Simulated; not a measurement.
A set of 12 reactions (ligand exchange), with CCSD(T)/CBS values in kJ/mol:

```json
{"reaction": "`C[O][In]([F])[SH]` + `CNC` → `C[N](C)[In]([F])[SH]` + CH₃OH", "ΔE": "8.2"}
{"reaction": "`O[SiH](O)[GeH3]` + `OCBCl` → `ClBC[O][GeH3]` + `O[SiH2]O`", "ΔE": "-11.1"}
{"reaction": "`O[SiH](O)[GeH3]` + `S[SiH2]Cl` → `Cl[SiH2][S][GeH3]` + `O[SiH2]O`", "ΔE": "-46.7"}
{"reaction": "`B[Si](C)(F)Cl` + H₂S → `C[Si](F)(S)Cl` + BH₃", "ΔE": "-82.7"}
{"reaction": "`S[SiH2][SnH3]` + `[SiH3]S` → `[SiH3]S[SiH2]S` + `[SnH4]`", "ΔE": "-38.5"}
{"reaction": "`[OH][Al]([F])[Br]` + NH₃ → `[NH2][Al]([F])[Br]` + H₂O", "ΔE": "37.7"}
{"reaction": "`C=C[Si@H](O)[Si@@H](O)Cl` + H–F → `O[Si@H](Cl)[Si@@H](O)F` + `C=C`", "ΔE": "-140.9"}
{"reaction": "`[CH3][Mg][F]` + CH₃OH → `C[O][Mg][CH3]` + H–F", "ΔE": "57.9"}
{"reaction": "`C[O][Sn]([F])([F])[c]1ccccc1` + CH₃OH → `C[O][Sn]([F])([F])[O]C` + `c1ccccc1`", "ΔE": "-9.0"}
{"reaction": "`[OH][Sc]([OH])[F]` + `O[SiH3]` → `[OH][Sc]([OH])[O][SiH3]` + H–F", "ΔE": "18.3"}
{"reaction": "`O[BH][SbH2]` + `[SiH3]S` → `OBS[SiH3]` + `[SbH3]`", "ΔE": "-64.6"}
{"reaction": "`[CH3][Mg][F]` + HCl → `[CH3][Mg][Cl]` + H–F", "ΔE": "-24.3"}
```

Computed with an electronic-structure code on PBE0-D4/def2-TZVP structures; ΔE is electronic, products minus reactants. CBS: MP2 limit from def2 TZ/QZ plus the TZ coupled-cluster correction, frozen cores. This one scheme is used for every species. Functionals use def2-TZVPP. B3LYP here is the variant with VWN-RPA as its local correlation; programs differ in this. Elements past krypton have def2 core potentials. For Br, Ge, In, Mg, Sb, Sc, Sn outer-core shells are correlated without core-valence functions, which leaves a few kJ/mol of doubt a bond. Scalar relativity is left out up to krypton. One conformer a species, not always the lowest.

(1) Give the mean, mean absolute and largest difference (level minus CCSD(T)/CBS, kJ/mol) for: PBE-D4, PBE0-D4, ωB97X-V, B2PLYP, PBE, r2SCAN, B3LYP, HF/def2-TZVPP, MP2/def2-TZVPP, SCS-MP2/def2-TZVPP, CCSD(T)/def2-TZVPP, MP2/def2-QZVPP, SCS-MP2/def2-QZVPP, HF/CBS(def2). (Estimate.)

The largest T1 diagnostic in the set is 0.016, for `[OH][Sc]([OH])[F]` (customary mark 0.02).

CCSD(T)/CBS is a level of theory with its own doubt, and the functionals carry their triple-zeta basis error, so these figures describe this set and don't rank the functionals.

Results:

(1) Computed: 
```json
{"level": "PBE-D4", "mean": "7.1", "mean absolute": "8.3", "largest": "20.6"}
{"level": "PBE0-D4", "mean": "4.1", "mean absolute": "5.8", "largest": "15.2"}
{"level": "ωB97X-V", "mean": "2.1", "mean absolute": "5.2", "largest": "17.5"}
{"level": "B2PLYP", "mean": "1.4", "mean absolute": "5.5", "largest": "13.8"}
{"level": "PBE", "mean": "8.0", "mean absolute": "9.4", "largest": "21.7"}
{"level": "r2SCAN", "mean": "2.5", "mean absolute": "7.1", "largest": "18.4"}
{"level": "B3LYP", "mean": "4.2", "mean absolute": "8.8", "largest": "19.4"}
{"level": "HF/def2-TZVPP", "mean": "-4.2", "mean absolute": "11.0", "largest": "-26.9"}
{"level": "MP2/def2-TZVPP", "mean": "-2.1", "mean absolute": "5.2", "largest": "-10.9"}
{"level": "SCS-MP2/def2-TZVPP", "mean": "-2.0", "mean absolute": "5.2", "largest": "-17.8"}
{"level": "CCSD(T)/def2-TZVPP", "mean": "0.4", "mean absolute": "2.6", "largest": "-6.2"}
{"level": "MP2/def2-QZVPP", "mean": "-2.3", "mean absolute": "4.0", "largest": "-10.3"}
{"level": "SCS-MP2/def2-QZVPP", "mean": "-2.3", "mean absolute": "4.3", "largest": "-14.8"}
{"level": "HF/CBS(def2)", "mean": "-4.2", "mean absolute": "11.4", "largest": "-28.5"}
```

Wall times of runs on species here (2 to 19 atoms): PBE-D4/def2-TZVPP single point (39 runs), 0.2 to 6 s each on 2 to 4 threads, plus one NVIDIA H100 GPU for 4 of the runs; PBE0-D4/def2-TZVPP single point (39 runs), 0.15 to 7 s each on 2 to 4 threads, plus one NVIDIA H100 GPU for 4 of the runs; CCSD(T)/def2-QZVPP single point (13 runs), 0.75 s to 1.7 min each on 2 to 4 threads, plus one NVIDIA H100 GPU for 3 of the runs; MP2/def2-QZVPP single point (26 runs), 3.9 to 39 s each on 2 to 4 threads, plus one NVIDIA H100 GPU for 4 of the runs; PBE0-D4/def2-TZVP relaxation (39 runs), 0.6 s to 1.8 min each on 2 to 4 threads, plus one NVIDIA H100 GPU for 4 of the runs; PBE0-D4/def2-TZVP vibrational analysis (32 runs), 0.8 s to 3.6 min each on 2 to 4 threads, plus one NVIDIA H100 GPU for one of the runs. They ran on various AMD EPYC, Arm Neoverse and Intel Xeon processors (where recorded). Some hosts and some GPUs were shared with other jobs. The program was a development build.
